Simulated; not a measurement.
C2H3AlFN (`N=[C]1[AlH][CH]1F`). Charge 0, multiplicity 1. Geometry: relaxed with PBE0-D4/def2-TZVP. It is one conformer, not always the lowest.

```xyz
8

N    -1.261    0.056    1.400
C    -0.621    0.286    0.337
Al   -0.411   -0.403   -1.458
C     0.816    0.242   -0.058
F     1.785   -0.173    0.815
H    -0.633   -0.042    2.205
H    -0.749   -1.203   -2.779
H     1.073    1.237   -0.464
```

Problem. What is the dipole moment at ωB97M-V/def2-TZVPP? (An estimate is asked.)

Solution. Computed: 3.21 D, with components (0.59, -0.07, -3.16) D in this frame, pointing from negative to positive charge.

Problem. And with PBE, r2SCAN, B3LYP? (Best estimate.)

Solution. The calculation gave: PBE 2.60 D, r2SCAN 2.82 D, B3LYP 3.01 D.

Problem. Give the Mulliken charges with ωB97M-V, PBE, B3LYP in def2-TZVPP. (Estimate.)

Solution. Computed: 
```json
{"atom": "N1", "ωB97M-V": "-0.29", "PBE": "-0.27", "B3LYP": "-0.29"}
{"atom": "C2", "ωB97M-V": "-0.06", "PBE": "-0.09", "B3LYP": "-0.08"}
{"atom": "Al3", "ωB97M-V": "0.39", "PBE": "0.29", "B3LYP": "0.37"}
{"atom": "C4", "ωB97M-V": "-0.01", "PBE": "0.06", "B3LYP": "0.07"}
{"atom": "F5", "ωB97M-V": "-0.23", "PBE": "-0.19", "B3LYP": "-0.23"}
{"atom": "H6", "ωB97M-V": "0.12", "PBE": "0.16", "B3LYP": "0.15"}
{"atom": "H7", "ωB97M-V": "-0.03", "PBE": "-0.04", "B3LYP": "-0.06"}
{"atom": "H8", "ωB97M-V": "0.11", "PBE": "0.09", "B3LYP": "0.09"}
```

B3LYP here is the variant with VWN-RPA as its local correlation; programs differ in this.

Wall times of runs on this molecule (8 atoms): PBE0-D4/def2-TZVPP single point, 3.4 s; B97M-V/def2-TZVPP single point, 8 s; wB97M-V/def2-TZVPP single point, 12 s; PBE0-D4/def2-TZVP relaxation, 63 s; PBE0-D4/def2-TZVP vibrational analysis, 2.7 min. They ran on 2 threads of Intel Xeon Platinum 8375C. The hosts were shared, so the times are rough. The program was a development build.
